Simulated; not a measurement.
## Strength of the Sn–H bond: C2H5ClSn → C2H4ClSn + H

Species: C2H5ClSn `C=[CH][SnH2][Cl]`, singlet; C2H4ClSn `C=[CH][SnH][Cl]`, doublet; H atom, doublet. 

Shapes, held fixed at every level: PBE0-D4/def2-TZVP. Flexible molecules stand in one conformer, not always the lowest. Programs: an electronic-structure code. The zero-point and thermal change to 298 K, harmonic and unscaled (PBE0-D4/def2-TZVP), is -15.5 kJ/mol.

```tsv
level	kind	ΔH(298 K) (kJ/mol)	less CCSD(T)/def2-TZVPP
SPW92/def2-TZVPP	LDA	+320.5	+10.5
PBE-D4/def2-TZVPP	GGA	+283.3	-26.7
r2SCAN-D4/def2-TZVPP	meta-GGA	+290.1	-19.9
B3LYP-D4/def2-TZVPP	global hybrid	+296.3	-13.7
PBE0-D4/def2-TZVPP	global hybrid	+291.7	-18.3
wB97X-V/def2-TZVPP	range-separated hybrid	+312.1	+2.1
MP2/def2-SVP	perturbation theory	+293.4	-16.6
CCSD(T)/def2-TZVPP	coupled cluster or CI	+310.0	0.0
```

The highest level, CCSD(T)/def2-TZVPP, gives ΔH(298 K) = +310.0 kJ/mol; the levels span +283.3 to +320.5. The column of differences is taken from that level and isn't an error. No measured value is set beside it here. Spin contamination: C2H4ClSn (⟨S²⟩ up to 0.80). Open shells run unrestricted unless RO is named. For atoms past krypton def2 sets carry core potentials with scalar relativity. Correlated rows may include outer-core shells of Sn, which these sets cover unevenly.

Timing: 26 timed runs behind this (inputs of 8 to 11 atoms) took 1.2 s to 7 min of wall time each (median 3.6 s), on 4 threads of Arm Neoverse V2 or Intel Xeon Platinum 8488C (where recorded). Some hosts were shared with other jobs. The program was a development build.
